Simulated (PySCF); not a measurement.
**From a computed spectrum to the compound**

A species of 5 atoms with charge 1 has these harmonic modes (PBE0, small Gaussian bases with core potentials, PySCF 2.14.0):

```
cm⁻¹  km/mol  symmetry
  61     5.0        a1
 133     0.0        a2
 136     1.9        b2
 137    10.7        b1
 199     7.1        a1
 503   153.8        b2
 510    31.7        a1
2060  1135.0        b2
2094   315.0        a1
```

Which species is it, and in which structure?

[Lu(NC)2]+ (singlet):
```xyz
5

Lu    0.0000    0.0000   -0.3361
N     1.6716    0.0000    0.8078
C     2.6438    0.0000    1.5074
N    -1.6716    0.0000    0.8078
C    -2.6438    0.0000    1.5074
```
Ideal gas at 298.15 K and 1 bar: S = 354.0 J/(mol K), Cp = 83.7 J/(mol K), H − H(0 K) = 19.9 kJ/mol (rigid rotor, harmonic modes, spin degeneracy alone). 
 This is one of several that fit.

Run time: the PySCF run behind this (5 atoms in its input) took 2.4 min of wall time on 4 threads of Intel Xeon at 2.5 GHz (Skylake/Cascade Lake). The host was shared with other jobs.
